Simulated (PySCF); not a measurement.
[Hg(Cp)]+ at several levels of theory

Computed with PySCF 2.14.0 (density fitting, no spin-orbit coupling) at the geometry relaxed with PBE0:

```xyz
11
[Hg(Cp)]+ (singlet)
Hg   -1.0393   -0.6768   -1.0329
C     1.2986    0.0819    1.8636
C     0.3879    1.2536    1.9111
C    -0.8474    0.8829    1.4999
C    -0.7755   -0.5627    1.2199
C     0.6176   -1.0017    1.4230
H     2.3412    0.0989    2.1861
H     0.6751    2.2425    2.2731
H    -1.7555    1.4841    1.4749
H    -1.6202   -1.2290    1.4509
H     0.9731   -2.0276    1.3317
```

```tsv
level	basis	state	HOMO (eV)	gap (eV)	charge on Hg1 (e)	dipole about the centre of mass (D)	largest force component (eV/Å)
PBE0	Hg def2-SVP with ECP60, C def2-SVP, H def2-SVP	singlet	-11.58	2.52	0.59	3.02	0.01
wB97X	the same	singlet	-13.80	6.59	0.59	2.65	0.37
PBE0	Hg def2-TZVP with ECP60, C def2-TZVP, H def2-TZVP	singlet	-11.52	2.50	0.58	3.18	0.34
```

Charges are Mulliken's, which hang on the basis. The relaxation used the grid (50, 194), these runs (75, 302) or, all-electron (x2c bases, spin-free X2C Hamiltonian), (99, 590).

What does HF with Hg def2-SVP with ECP60, C def2-SVP, H def2-SVP give here?

state singlet, HOMO (eV) -13.50, gap (eV) 7.71, charge on Hg1 (e) 0.65, dipole about the centre of mass (D) 2.17, largest force component (eV/Å) 0.72. Time: 2.6 s on 2 threads of Arm Neoverse V2, with other jobs on the host, from an already converged density.

In the first row's basis the gap widens with exact exchange: 2.5 eV for PBE0 (a fixed share); 6.6 to 7.7 eV for wB97X, Hartree–Fock (rising or full at long range).
